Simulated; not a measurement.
Fractional charge and spin in the 7s shell of hassium: the spin-up occupation runs from 0 to 1 and the spin-down occupation from 0 to 1; the fullest corner is Hs, [Rn] 5f14 6d(up 3, down 3) 7s(up 1, down 1). All-electron calculation, scalar-relativistic Kohn-Sham, PBE, spin-polarised, spherical densities, finite nucleus; Fermi nuclear charge, rms radius of each element as measured or else 0.836 A^(1/3) + 0.57 fm. Program: a radial shooting solver on a logarithmic mesh with Libxc functionals. Energy (eV) above the fullest corner. The planes named below are the two flat planes that join the four corners, with an edge along up + down = one added electron.

\begin{tabular}{lrrrrr}
down \ up & 0 & 0.25 & 0.5 & 0.75 & 1 \\ \hline
0 & 30.211 & 24.716 & 19.703 & 15.166 & 11.100 \\
0.25 & 24.716 & 19.752 & 15.261 & 11.236 & 7.671 \\
0.5 & 19.703 & 15.261 & 11.281 & 7.758 & 4.684 \\
0.75 & 15.166 & 11.236 & 7.758 & 4.726 & 2.130 \\
1 & 11.100 & 7.671 & 4.684 & 2.130 & 0.000 \\
\end{tabular}

Corners above the fullest one (they belong to Hs+ and the next ion): (up 1, down 0) 11.100 eV, (up 0, down 1) 11.100 eV, (up 0, down 0) 30.211 eV. With half an added electron in each spin the energy lies 0.182 eV from the planes, and with half an added electron in spin up alone -0.952 eV. The planes are only a guide here: the flat-plane condition holds for ground states with one frontier orbital, while this shell lies below other occupied shells, so the corners above the fullest one are inner-hole states and not the ground states of those ions.

Time and hardware: 15 timed runs behind this needed 0.46 to 0.49 s of wall time each (median 0.48 s), on one thread (processor not recorded).
